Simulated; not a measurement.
Neutral actinium, 89 electrons, occupied as [Rn] 6d1 7s2. Method: non-relativistic Kohn-Sham, BLYP, spin-polarised, spherical densities, point nucleus; open shells are filled with parallel spins first (spin-orbit coupling, left out, can overturn this in heavy ions); relativity is left out, which matters for an element this heavy; computed with a radial shooting solver on a logarithmic mesh with Libxc functionals.

Normalised radial functions P(r) = r R(r), r in bohr:

r	6s up	7s up	7s down
0.0005641	0.0158	0.0053	0.0052
0.000662	0.0184	0.0062	0.0060
0.0007831	0.0215	0.0073	0.0070
0.000919	0.0249	0.0084	0.0082
0.001078	0.0288	0.0098	0.0094
0.001276	0.0335	0.0113	0.0110
0.001497	0.0385	0.0130	0.0126
0.001757	0.0441	0.0149	0.0144
0.002078	0.0506	0.0171	0.0166
0.002439	0.0574	0.0194	0.0188
0.002862	0.0647	0.0219	0.0212
0.003386	0.0727	0.0246	0.0238
0.003973	0.0805	0.0273	0.0264
0.004662	0.0881	0.0298	0.0289
0.005515	0.0953	0.0323	0.0312
0.006472	0.1009	0.0342	0.0331
0.007595	0.1044	0.0354	0.0342
0.008985	0.1046	0.0354	0.0343
0.01054	0.1004	0.0340	0.0329
0.01237	0.0907	0.0307	0.0297
0.01464	0.0730	0.0247	0.0239
0.01718	0.0484	0.0164	0.0158
0.02016	0.0158	0.0053	0.0052
0.02384	-0.0259	-0.0088	-0.0085
0.02798	-0.0699	-0.0237	-0.0229
0.03284	-0.1133	-0.0384	-0.0371
0.03884	-0.1505	-0.0510	-0.0493
0.04558	-0.1688	-0.0572	-0.0553
0.05349	-0.1611	-0.0546	-0.0528
0.06328	-0.1180	-0.0399	-0.0386
0.07426	-0.0431	-0.0145	-0.0140
0.08714	0.0549	0.0187	0.0181
0.1031	0.1591	0.0540	0.0522
0.121	0.2272	0.0769	0.0744
0.142	0.2325	0.0786	0.0760
0.1679	0.1507	0.0507	0.0490
0.1971	-0.0001	-0.0006	-0.0006
0.2313	-0.1764	-0.0603	-0.0583
0.2736	-0.3122	-0.1058	-0.1023
0.321	-0.3244	-0.1089	-0.1053
0.3767	-0.1928	-0.0630	-0.0609
0.4457	0.0630	0.0247	0.0239
0.523	0.3227	0.1119	0.1083
0.6137	0.4819	0.1621	0.1567
0.726	0.4487	0.1430	0.1383
0.852	0.2133	0.0542	0.0523
0.9998	-0.1507	-0.0745	-0.0721
1.183	-0.5416	-0.1991	-0.1926
1.388	-0.8062	-0.2584	-0.2497
1.629	-0.9038	-0.2310	-0.2228
1.927	-0.8304	-0.1097	-0.1053
2.261	-0.6502	0.0644	0.0630
2.653	-0.4385	0.2511	0.2436
3.139	-0.2470	0.4138	0.4023
3.683	-0.1219	0.5065	0.4951
4.322	-0.0508	0.5272	0.5207
5.113	-0.0165	0.4789	0.4800
6	-0.0045	0.3872	0.3944
7.041	-0.0010	0.2782	0.2885
8.329	-0.0001	0.1720	0.1820
9.775	0.0000	0.0949	0.1026
11.47	0.0000	0.0452	0.0501
13.57	0.0000	0.0174	0.0199
15.92	0.0000	0.0058	0.0069

6s up: eigenvalue -32.275 eV, 5 radial nodes at r = 0.0216, 0.0799, 0.197, 0.429, 0.939 bohr, <r> = 1.80 bohr, 90 % of the charge inside 2.56 bohr. 7s up: eigenvalue -3.229 eV, 6 radial nodes at r = 0.0216, 0.0799, 0.197, 0.427, 0.914, 2.14 bohr, <r> = 4.83 bohr, 90 % of the charge inside 7.04 bohr. 7s down: eigenvalue -3.054 eV, 6 radial nodes at r = 0.0216, 0.0799, 0.197, 0.427, 0.914, 2.14 bohr, <r> = 4.92 bohr, 90 % of the charge inside 7.19 bohr.

Cost: the run behind this took 0.26 s on one thread (processor not recorded).
